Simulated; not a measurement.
Results of a calculation; reference values are marked as such.
Species: the argon ion Ar3+. Configuration: [Ne] 3s2 3p2 3d1 (not the ground configuration).

Code: a radial shooting solver on a logarithmic mesh with Libxc functionals. Model: scalar-relativistic Kohn-Sham, Wu-Cohen GGA, spin-polarised, spherical densities, point nucleus; open shells are filled with parallel spins first.

Energy parts (hartree):
total: -525.02319
kinetic: 527.88195
electron-nucleus: -1227.30117
Hartree: 203.51638
exchange-correlation: -29.12036

Orbitals (lengths in bohr, moments of r in powers of bohr; r(max) is where P^2 peaks):
\begin{tabular}{lrrrr}
orbital & occ. & eigenvalue (hartree) & <1/r> & r(max) \\ \hline
1s up & 1 & -116.5893 & 17.68 & 0.05609 \\
1s down & 1 & -116.5699 & 17.69 & 0.05609 \\
2s up & 1 & -12.75703 & 3.558 & 0.3382 \\
2s down & 1 & -12.72776 & 3.561 & 0.3383 \\
2p up & 3 & -10.31952 & 3.464 & 0.2798 \\
2p down & 3 & -10.28595 & 3.467 & 0.2799 \\
3s up & 1 & -2.51008 & 1.086 & 1.128 \\
3s down & 1 & -2.34690 & 1.084 & 1.125 \\
3p up & 2 & -1.93273 & 0.9847 & 1.190 \\
3p down & 0 & -1.77380 & 0.9778 & 1.190 \\
3d up & 1 & -1.10471 & 0.7628 & 1.292 \\
3d down & 0 & -0.96391 & 0.7429 & 1.309 \\
4s up & 0 & -0.82927 & 0.4433 & 2.875 \\
4p up & 0 & -0.67458 & 0.3954 & 3.225 \\
\end{tabular}

The highest occupied level is 3d up at -30.061 eV. The configuration is held as typed, so some empty levels lie below it. Spin moment in Bohr magnetons: 3. Summed over all electrons, <r^2> = 12.80 bohr^2, which gives a Langevin (diamagnetic) susceptibility term of -10.1 x 10^-6 cm^3/mol.

Time and hardware: the run behind this took 0.12 s of wall time on one thread (processor not recorded).
